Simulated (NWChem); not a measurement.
```tsv
	SMILES	formula	geometry optimised at
A	[I][Cd][SH]	CdHSI	PBE0/def2-SVP
B	[SeH][Cd][SeH]	CdH2Se2	PBE0/def2-SVP
C	CO[Si](O)(F)F	CH4F2O2Si	PBE-D3(BJ)/def2-SVP
D	C[S][Cd][OH]	CH4CdOS	PBE0/def2-SVP
```

Question: Rank by dipole moment, lowest first, as NWChem gives it at B3LYP/def2-SVP; def2 core potentials past Kr. Flexible species stand in one conformer each, which need not be the lowest.

Answer: B (0.73 D), A (1.05 D), D (1.92 D), C (2.41 D)
